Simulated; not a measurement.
Rn XIX, 68 electrons, occupied as [Xe] 4f14.

Calculated with a radial shooting solver on a logarithmic mesh with Libxc functionals: scalar-relativistic Kohn-Sham, r2SCAN, spin-polarised, spherical densities, finite nucleus; meta-GGA in the generalised Kohn-Sham scheme; Fermi nuclear charge, rms radius 5.6915 fm.

Energy parts (eV):
part                       energy
total                  -637846.55
kinetic                 731390.10
electron-nucleus      -1573511.73
Hartree                 215307.84
exchange-correlation    -11032.77

Orbitals (lengths in bohr, moments of r in powers of bohr; r(90%) holds 90 % of the orbital's charge):
[
 {"orbital": "1s", "occ.": "2", "eigenvalue (eV)": "-99063.15", "<r^2>": "0.0003154", "<1/r>": "109.2", "r(90%)": "0.0277", "<r^4>": "2.787e-07"},
 {"orbital": "2s", "occ.": "2", "eigenvalue (eV)": "-18393.91", "<r^2>": "0.004750", "<1/r>": "25.72", "r(90%)": "0.0985", "<r^4>": "0.00003935"},
 {"orbital": "2p", "occ.": "6", "eigenvalue (eV)": "-15659.48", "<r^2>": "0.004118", "<1/r>": "22.18", "r(90%)": "0.0947", "<r^4>": "0.00003378"},
 {"orbital": "3s", "occ.": "2", "eigenvalue (eV)": "-4813.984", "<r^2>": "0.03040", "<1/r>": "9.537", "r(90%)": "0.239", "<r^4>": "0.001394"},
 {"orbital": "3p", "occ.": "6", "eigenvalue (eV)": "-4037.415", "<r^2>": "0.03189", "<1/r>": "8.520", "r(90%)": "0.248", "<r^4>": "0.001593"},
 {"orbital": "3d", "occ.": "10", "eigenvalue (eV)": "-3291.599", "<r^2>": "0.02648", "<1/r>": "7.954", "r(90%)": "0.233", "<r^4>": "0.001226"},
 {"orbital": "4s", "occ.": "2", "eigenvalue (eV)": "-1441.621", "<r^2>": "0.1426", "<1/r>": "4.133", "r(90%)": "0.508", "<r^4>": "0.02911"},
 {"orbital": "4p", "occ.": "6", "eigenvalue (eV)": "-1185.492", "<r^2>": "0.1636", "<1/r>": "3.698", "r(90%)": "0.549", "<r^4>": "0.03913"},
 {"orbital": "4d", "occ.": "10", "eigenvalue (eV)": "-902.5213", "<r^2>": "0.1800", "<1/r>": "3.341", "r(90%)": "0.586", "<r^4>": "0.05005"},
 {"orbital": "4f", "occ.": "14", "eigenvalue (eV)": "-594.5607", "<r^2>": "0.1868", "<1/r>": "2.993", "r(90%)": "0.621", "<r^4>": "0.06260"},
 {"orbital": "5s", "occ.": "2", "eigenvalue (eV)": "-558.0930", "<r^2>": "0.5959", "<1/r>": "1.893", "r(90%)": "1.03", "<r^4>": "0.4870"},
 {"orbital": "5p", "occ.": "6", "eigenvalue (eV)": "-474.8835", "<r^2>": "0.7126", "<1/r>": "1.695", "r(90%)": "1.12", "<r^4>": "0.6996"}
]

The highest occupied level is 5p at -474.88 eV. Summed over all electrons, <r^2> = 11.70 bohr^2, which gives a Langevin (diamagnetic) susceptibility term of -9.27 x 10^-6 cm^3/mol.

The calculation behind this took 0.22 s on one thread (processor not recorded).
